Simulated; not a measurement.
Compare A (`[CH3][AlH][O][SiH3]`) with its isomer B (`C[SiH2][AlH][OH]`).

Calculated with an electronic-structure code (gas phase, PBE0-D4/def2-TZVP geometries, no zero-point term in ΔE). CCSD(T)/CBS is the MP2 limit (def2-TZVPP, def2-QZVPP) plus CCSD(T) − MP2 in def2-TZVPP, frozen cores. Functionals use def2-TZVPP. B3LYP here is the variant with VWN-RPA as its local correlation; programs differ in this. One conformer a species, not always the lowest.

Which isomer does CCSD(T)/CBS put lower? Give the gap. (Best estimate.)

The program gave: A, by 112.6 kJ/mol.

Give E(B) − E(A) in kJ/mol with B2PLYP, HF/def2-TZVPP, PBE0-D4, B3LYP, CCSD(T)/def2-TZVPP, CCSD/def2-TZVPP, BLYP-D4. (Best estimate.)

Computed: B2PLYP 118.9, HF/def2-TZVPP 139.9, PBE0-D4 95.2, B3LYP 115.3, CCSD(T)/def2-TZVPP 112.6, CCSD/def2-TZVPP 116.3, BLYP-D4 108.5. None reverses the order clearly.

Does the order hold for the free energy at 298.15 K (harmonic terms from PBE0-D4)? (Best estimate.)

The calculation gave: Yes: G(B) − G(A) = +127.3 kJ/mol, for one conformer each. Modes under 60 cm⁻¹, often nearly free rotors, make the harmonic entropy too high.

Largest T1 diagnostic: 0.012.

In def2-TZVPP, CCSD(T) changes the Hartree–Fock value by −27.3 kJ/mol (the triples alone add −3.7 kJ/mol) and MP2 changes it by −19.3 kJ/mol. From PBE to PBE0 (25 % exact exchange), in def2-TZVPP and without D4, E(B) − E(A) moves by +9.0 kJ/mol.

Wall-clock times of runs on species here (11 atoms): BLYP-D4/def2-TZVPP single point (2 runs), 2.2 to 3.8 s each; MP2/def2-QZVPP single point (2 runs), 22 to 31 s each; PBE0-D4/def2-TZVP relaxation (2 runs), 29 to 32 s each; PBE0-D4/def2-TZVP vibrational analysis (2 runs), 2.4 to 3.6 min each. They ran on 2 threads of Intel Xeon Platinum 8488C (where recorded). Some hosts were shared, and the program was a development build.
